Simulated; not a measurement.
Results of a calculation; reference values are marked as such.
All-electron atom: Lv in [Rn] 5f14 6d9 7s2 7p5 (a chosen configuration; the ground configuration is not known).

Level of theory: Dirac Kohn-Sham, RPBE, spin-unpolarised, spherical densities, point nucleus; open shells fill j = l - 1/2 first (a radial shooting solver on a logarithmic mesh with Libxc functionals).

Energy parts (hartree):
| part | energy |
|---|---|
| total | -52516.6494 |
| kinetic | 81614.1287 |
| electron-nucleus | -151718.6654 |
| Hartree | 18352.1972 |
| exchange-correlation | -764.3099 |

Orbitals (lengths in bohr, moments of r in powers of bohr; <r^-3> diverges for s and p1/2; r(max) is where P^2 peaks):
| orbital | occ. | eigenvalue (hartree) | <1/r> | <r^-3> | <r^4> | r(max) |
|---|---|---|---|---|---|---|
| 1s1/2 | 2 | -7849.501 | 215.8 | - | 4.739e-08 | 0.004630 |
| 2s1/2 | 2 | -1626.101 | 58.54 | - | 5.528e-06 | 0.03182 |
| 2p1/2 | 2 | -1574.353 | 57.90 | - | 2.864e-06 | 0.02022 |
| 2p3/2 | 4 | -1080.081 | 29.99 | 85040 | 9.991e-06 | 0.03315 |
| 3s1/2 | 2 | -439.1956 | 19.98 | - | 0.0002034 | 0.09267 |
| 3p1/2 | 2 | -416.8644 | 19.71 | - | 0.0001647 | 0.08425 |
| 3p3/2 | 4 | -296.3992 | 12.28 | 23540 | 0.0004042 | 0.1092 |
| 3d3/2 | 4 | -266.6684 | 12.18 | 4275 | 0.0002410 | 0.08223 |
| 3d5/2 | 6 | -247.3429 | 11.21 | 2749 | 0.0002991 | 0.08811 |
| 4s1/2 | 2 | -128.0574 | 8.351 | - | 0.003821 | 0.2060 |
| 4p1/2 | 2 | -117.6094 | 8.175 | - | 0.003694 | 0.2009 |
| 4p3/2 | 4 | -82.86428 | 5.670 | 7022 | 0.007936 | 0.2461 |
| 4d3/2 | 4 | -68.27879 | 5.502 | 1256 | 0.007410 | 0.2321 |
| 4d5/2 | 6 | -62.97515 | 5.152 | 776.3 | 0.008822 | 0.2432 |
| 4f5/2 | 6 | -43.89065 | 4.944 | 213.7 | 0.007005 | 0.1977 |
| 4f7/2 | 8 | -42.31205 | 4.815 | 191.9 | 0.007594 | 0.2024 |
| 5s1/2 | 2 | -34.76335 | 3.831 | - | 0.05399 | 0.4090 |
| 5p1/2 | 2 | -30.13485 | 3.692 | - | 0.05889 | 0.4129 |
| 5p3/2 | 4 | -19.93239 | 2.728 | 2057 | 0.1240 | 0.4964 |
| 5d3/2 | 4 | -13.68154 | 2.530 | 336.9 | 0.1582 | 0.5100 |
| 5d5/2 | 6 | -12.29541 | 2.386 | 203.8 | 0.1892 | 0.5324 |
| 5f5/2 | 6 | -4.83260 | 2.044 | 43.72 | 0.3482 | 0.5622 |
| 5f7/2 | 8 | -4.51966 | 1.991 | 38.65 | 0.3825 | 0.5738 |
| 6s1/2 | 2 | -7.17145 | 1.730 | - | 0.8460 | 0.7976 |
| 6p1/2 | 2 | -5.44427 | 1.608 | - | 1.093 | 0.8340 |
| 6p3/2 | 4 | -3.10065 | 1.201 | 445.4 | 2.646 | 1.022 |
| 6d3/2 | 4 | -1.15997 | 0.9697 | 52.85 | 6.561 | 1.177 |
| 6d5/2 | 5 | -0.94956 | 0.9036 | 30.29 | 8.619 | 1.243 |
| 7s1/2 | 2 | -0.84643 | 0.6874 | - | 25.02 | 1.716 |
| 7p1/2 | 2 | -0.42749 | 0.5735 | - | 53.70 | 1.945 |
| 7p3/2 | 3 | -0.16379 | 0.3911 | 40.53 | 248.3 | 2.632 |

The highest occupied level is 7p3/2 at -4.457 eV. Summed over all electrons, <r^2> = 99.37 bohr^2, which gives a Langevin (diamagnetic) susceptibility term of -78.7 x 10^-6 cm^3/mol. The density falls to 0.001 e/bohr^3 at r = 4.92 bohr.

The calculation behind this took 0.25 s of wall time on one thread (processor not recorded).
